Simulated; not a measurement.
Ga12+, 19 electrons, occupied as [Ar] 3d1.

Method: scalar-relativistic Kohn-Sham, BLYP, spin-polarised, spherical densities, finite nucleus; open shells are filled with parallel spins first; Fermi nuclear charge, rms radius 3.9973 fm; computed with a radial shooting solver on a logarithmic mesh with Libxc functionals.

Energy parts (eV):
total: -51218.166
kinetic: 52136.090
electron-nucleus: -116285.975
Hartree: 14676.652
exchange-correlation: -1744.933

Orbitals (lengths in bohr, moments of r in powers of bohr; r(max) is where P^2 peaks; r(90%) holds 90 % of the orbital's charge):
orbital  occ.  eigenvalue (eV)     <r^2>  r(90%)   r(max)  <1/r>
1s up       1        -10597.76  0.003180  0.0869  0.03179  31.30
1s down     1        -10597.76  0.003180  0.0869  0.03179  31.30
2s up       1        -1634.946   0.05557   0.336   0.1824  6.862
2s down     1        -1633.506   0.05550   0.335   0.1823  6.867
2p up       3        -1471.822   0.04424   0.310   0.1465  6.725
2p down     3        -1470.741   0.04417   0.310   0.1464  6.729
3s up       1        -467.4095    0.3927   0.860   0.5351  2.452
3s down     1        -465.1414    0.3938   0.861   0.5355  2.447
3p up       3        -416.4501    0.3967   0.875   0.5266  2.352
3p down     3        -414.1674    0.3982   0.877   0.5272  2.346
3d up       1        -337.5525    0.3602   0.864   0.4511  2.181
3d down     0        -335.0271    0.3624   0.867   0.4521  2.177

The highest occupied level is 3d up at -337.55 eV. The density falls to 0.001 e/bohr^3 at r = 1.60 bohr. Spin moment in Bohr magnetons: 1. The electron density at the nucleus is 2.865e+04 e/bohr^3 (large components only). For comparison, the ionisation energy in NIST's Atomic Spectra Database is 356 eV (theoretical). In exact Kohn-Sham theory the highest level is minus the ionisation energy, but local and semilocal functionals leave it too shallow, through self-interaction and a potential that decays too fast; potentials with the right tail come closer.

The calculation behind this took 0.2 s of wall time on one thread (processor not recorded).
